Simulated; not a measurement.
Values are calculated unless marked as measured or tabulated.
These are the eigenvalues of the occupied orbitals of an atom or ion with whole-number occupations (eV). Level of theory: non-relativistic Kohn-Sham, LB94 model potential, spin-polarised, spherical densities, point nucleus (a radial shooting solver on a logarithmic mesh with Libxc functionals).

orbital  eigenvalue
1s down   -126850.2
1s up     -126849.9
2s up     -28070.54
2s down   -28069.61
2p down   -27518.96
2p up     -27518.73
3s up     -11520.63
3s down   -11510.57
3p up     -11293.08
3p down   -11282.13
3d up     -10936.63

Which element is it, and in what charge state? The configuration may be excited. Open shells, if any, are filled with parallel spins first.

Answer. Z = 100, fermium, charge +81: Fm81+ in [Ar] 3d1. The list shows which subshells hold electrons but not how many an open one holds; the 1s level, -4661.7 hartree, gives Z - s = 96.6 by -(Z - s)^2/2, which with screening narrows Z to a few neighbours, and the depths of the outer levels then fix element, charge and occupations together.

The calculation behind this took 0.14 s of wall time on one thread (processor not recorded).
